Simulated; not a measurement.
Compare A (`B[SiH2][SiH](C)F`) with its isomer B (`C[SiH](F)B[SiH3]`).

Calculated with an electronic-structure code (gas phase, PBE0-D4/def2-TZVP geometries, no zero-point term in ΔE). CCSD(T)/CBS adds triple-zeta CCSD(T) − MP2 to the extrapolated MP2 energy (def2 sets, frozen cores). DFT in def2-TZVPP. B3LYP here is the variant with VWN-RPA as its local correlation; programs differ in this. One conformer a species, not always the lowest.

A:

```xyz
13

B    -1.942    0.118   -1.949
Si   -0.127   -0.422   -1.339
Si    0.047    0.453    0.846
C     1.553   -0.166    1.744
F    -1.262    0.019    1.679
H    -2.130    1.206   -2.405
H    -2.887   -0.595   -1.787
H     0.109   -1.891   -1.267
H     0.990    0.206   -2.103
H     0.048    1.941    0.799
H     1.589    0.240    2.758
H     2.458    0.147    1.217
H     1.554   -1.256    1.806
```

B:

Z-matrix (Å, degrees):
```
C
Si 1 1.866
H 1 1.093 2 110.1
H 1 1.092 2 111.5 3 -120.1
H 1 1.093 2 110.3 3 119.5
F 2 1.612 1 107.9 3 55.4
B 2 2.001 1 111.8 3 178.2
H 2 1.493 1 110.2 3 -60.0
Si 7 2.004 2 124.2 1 -120.2
H 7 1.199 2 116.4 1 63.2
H 9 1.496 7 104.2 2 -81.6
H 9 1.488 7 114.8 2 160.5
H 9 1.488 7 112.9 2 35.1
```

Q: Which isomer does CCSD(T)/CBS put lower? Give the gap. (An estimate is asked.)

A: Computed: A, by 15.2 kJ/mol.

Q: Give E(B) − E(A) in kJ/mol with B2PLYP, HF/def2-TZVPP, CCSD/def2-TZVPP, LDA (SPW92), B3LYP, ωB97M-V, PBE0-D4. (Estimate.)

A: Computed: B2PLYP 15.4, HF/def2-TZVPP 10.0, CCSD/def2-TZVPP 12.9, LDA (SPW92) 17.5, B3LYP 15.1, ωB97M-V 14.2, PBE0-D4 18.7. None reverses the order clearly.

Q: Does the order hold for the free energy at 298.15 K (harmonic terms from PBE0-D4)? (An estimate is asked.)

A: the program gave: Yes: G(B) − G(A) = +11.5 kJ/mol, for one conformer each. Modes under 60 cm⁻¹, often nearly free rotors, make the harmonic entropy too high.

Largest T1 diagnostic: 0.013.

Leaving LDA and LC-ωPBE aside and taking each functional with its dispersion term where it has one, the values, not all of them listed here, spread over 6.8 kJ/mol, from CAM-B3LYP-D4 to PBE-D4. In def2-TZVPP, CCSD(T) changes the Hartree–Fock value by +4.3 kJ/mol (the triples alone add +1.4 kJ/mol) and MP2 changes it by +6.1 kJ/mol.

Wall-clock times of runs on species here (13 atoms): PBE-D4/def2-TZVPP single point (2 runs), 2.2 to 2.5 s each; PBE0-D4/def2-TZVPP single point (2 runs), 2.5 to 3.1 s each; B3LYP-D4/def2-TZVPP single point (2 runs), 4 to 4.7 s each; B97M-V/def2-TZVPP single point (2 runs), 5.5 to 8 s each; PBE0-D4/def2-TZVP relaxation (2 runs), 43 s to 1.9 min each; PBE0-D4/def2-TZVP vibrational analysis (2 runs), 1.9 to 2.6 min each. They ran on 4 threads of AMD EPYC 7B13 (where recorded). Some hosts were shared, so the times are rough. The program was a development build.
